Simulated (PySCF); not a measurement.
Molfile (atoms numbered from 1):
```
C6H6N2S
     RDKit          3D

 15 15  0  0  0  0  0  0  0  0999 V2000
   -2.5184    0.5145    0.4817 N   0  0  0  0  0  0  0  0  0  0  0  0
   -1.7323    0.0123   -0.4823 C   0  0  0  0  0  0  0  0  0  0  0  0
   -2.3399   -0.5279   -1.9147 S   0  0  0  0  0  0  0  0  0  0  0  0
   -0.2848    0.0079   -0.1779 C   0  0  0  0  0  0  0  0  0  0  0  0
    0.5614   -0.9332   -0.7564 C   0  0  0  0  0  0  0  0  0  0  0  0
    1.9054   -0.9042   -0.4447 C   0  0  0  0  0  0  0  0  0  0  0  0
    2.3667    0.0736    0.4273 C   0  0  0  0  0  0  0  0  0  0  0  0
    1.5816    0.9959    0.9706 N   0  0  0  0  0  0  0  0  0  0  0  0
    0.2906    0.9547    0.6702 C   0  0  0  0  0  0  0  0  0  0  0  0
   -2.1713    0.6815    1.4104 H   0  0  0  0  0  0  0  0  0  0  0  0
   -3.5117    0.5279    0.3237 H   0  0  0  0  0  0  0  0  0  0  0  0
    0.1427   -1.6638   -1.4383 H   0  0  0  0  0  0  0  0  0  0  0  0
    2.5921   -1.6265   -0.8684 H   0  0  0  0  0  0  0  0  0  0  0  0
    3.4179    0.1198    0.6970 H   0  0  0  0  0  0  0  0  0  0  0  0
   -0.3160    1.7484    1.0994 H   0  0  0  0  0  0  0  0  0  0  0  0
  1  2  1  0
  2  3  2  0
  2  4  1  0
  4  5  1  0
  5  6  2  0
  6  7  1  0
  7  8  2  0
  8  9  1  0
  9  4  2  0
  1 10  1  0
  1 11  1  0
  5 12  1  0
  6 13  1  0
  7 14  1  0
  9 15  1  0
M  END
```

Geometry: PBE0-D3(BJ)/def2-TZVP; GIAO absolute shieldings from PySCF 2.14, gas phase, non-relativistic, averaged over equivalent atoms.

At PBE0/pcSseg-2 (415 basis functions, 3.3 min wall time (6.9 min CPU) on 2 threads of an AMD EPYC, shared host):
| atoms | σ (ppm) |
| --- | --- |
| N8 | -96.5 |
| N1 | 122.2 |
| C2 | -28.0 |
| C7 | 21.8 |
| C9 | 32.6 |
| C5 | 35.7 |
| C4 | 42.6 |
| C6 | 54.4 |
| S3 | 144.2 |
| H15 | 22.37 |
| H14 | 22.48 |
| H12 | 22.51 |
| H13 | 24.00 |
| H11 | 24.42 |
| H10 | 24.77 |

Estimate the result of repeating the calculation with B97-2/pcSseg-2.

Answers


| atoms | σ at B97-2/pcSseg-2 | change |
| --- | --- | --- |
| N8 | -89.1 | +7.4 |
| N1 | 123.3 | +1.1 |
| C2 | -24.1 | +3.9 |
| C7 | 24.5 | +2.7 |
| C9 | 34.9 | +2.3 |
| C5 | 38.2 | +2.5 |
| C4 | 44.9 | +2.3 |
| C6 | 56.7 | +2.3 |
| S3 | 153.2 | +9.0 |
| H15 | 22.55 | +0.18 |
| H14 | 22.66 | +0.18 |
| H12 | 22.70 | +0.19 |
| H13 | 24.19 | +0.19 |
| H11 | 24.59 | +0.17 |
| H10 | 24.88 | +0.11 |

The largest change is at S3 (thione sulfur). Cost: 415 basis functions, 2.5 min wall time (5.2 min CPU) on 2 threads of an AMD EPYC, shared host. The order of the carbon signals is the same at both levels.
